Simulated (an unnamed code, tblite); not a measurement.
Cost and result up the ladder for MoO octamethylporphyrin (C28H28MoN4O) (62 atoms). Charge 0, multiplicity 1. Geometry: PBE-D4/def2-SVP.

```xyz
62

C     5.275    0.623   -1.954
C     4.180    0.490   -0.945
C     4.283    0.363    0.430
C     5.514    0.315    1.277
C     2.926    0.275    0.940
C     2.582    0.180    2.288
C     1.280    0.068    2.796
N     0.124    0.036    2.035
C    -0.915   -0.148    2.931
C    -2.265   -0.310    2.588
C    -2.784   -0.311    1.294
N    -2.038   -0.074    0.152
C    -2.928   -0.137   -0.909
C    -2.581   -0.077   -2.262
C    -1.291    0.035   -2.798
N    -0.146    0.201   -2.042
C     0.908    0.253   -2.935
C     2.249    0.412   -2.562
C     2.761    0.446   -1.261
N     2.013    0.338   -0.099
C     0.422    0.123   -4.292
C     1.283    0.148   -5.515
C    -0.960   -0.012   -4.206
C    -1.954   -0.160   -5.314
C    -4.276   -0.384   -0.421
C    -5.488   -0.498   -1.289
C    -4.181   -0.512    0.954
C    -5.265   -0.793    1.945
C    -0.411   -0.210    4.289
C    -1.255   -0.419    5.506
C     0.967   -0.076    4.203
C     1.978   -0.101    5.306
H     6.274    0.621   -1.477
H     5.259   -0.207   -2.692
H     5.185    1.567   -2.533
H     5.514    1.118    2.044
H     5.597   -0.649    1.823
H     6.432    0.435    0.672
H     3.403    0.186    3.018
H    -2.975   -0.459    3.413
H    -3.404   -0.187   -2.983
H     2.983    0.466   -3.378
H     0.678    0.107   -6.441
H     1.900    1.070   -5.564
H     1.987   -0.711   -5.540
H    -1.461   -0.180   -6.305
H    -2.542   -1.098   -5.217
H    -2.684    0.677   -5.323
H    -6.405   -0.662   -0.691
H    -5.404   -1.343   -2.006
H    -5.646    0.420   -1.894
H    -5.048   -1.704    2.541
H    -5.385    0.042    2.668
H    -6.244   -0.945    1.450
H    -1.774   -1.401    5.483
H    -2.042    0.358    5.598
H    -0.649   -0.389    6.432
H     2.574    0.836    5.337
H     1.499   -0.222    6.296
H     2.700   -0.936    5.183
Mo   -0.075    0.719    0.005
O    -0.255    2.386   -0.048
```

The unnamed code on 2 threads of AMD EPYC 7R13 on a shared host and a share (18 GiB) of an NVIDIA H100 80GB HBM3. Times are rough, summed over both states, and most runs start from the orbitals of an earlier one. PBE0-D4/def2-SVP serves as the yardstick here, not as an exact answer. The other state is a doublet.

In the def2 sets Mo takes a core potential; there is no spin–orbit coupling. The xTB rows come from tblite. B3LYP takes the VWN-RPA correlation. Single mean-field runs in def2-SVP are fitted with def2-universal-jkfit.

Raw xTB energies of ions are shifted by several eV.

```tsv
level	functions	vertical IE (eV)	difference from PBE0-D4/def2-SVP (eV)
GFN1-xTB	197	10.95	5.61
GFN2-xTB	169	9.92	4.57
r2SCAN-D4/def2-SVP (with forces)	633	5.08	-0.27
BHLYP-D4/def2-SVP	633	5.53	0.18
B97M-V/def2-SVP	633	5.19	-0.15
PBE0-D4/def2-SVP	633	5.35	0.00
B3LYP-D4/def2-SVP	633	5.38	0.04
PBE-D4/def2-SVP (with forces)	633	5.14	-0.21
```

(1) Estimate how long each takes.

Results:

(1) PBE-D4/def2-SVP (with forces) 17 s; B3LYP-D4/def2-SVP 18 s; PBE0-D4/def2-SVP 21 s; r2SCAN-D4/def2-SVP (with forces) 23 s; BHLYP-D4/def2-SVP 26 s; B97M-V/def2-SVP 28 s. On shared hardware such times vary by a factor of up to 3.
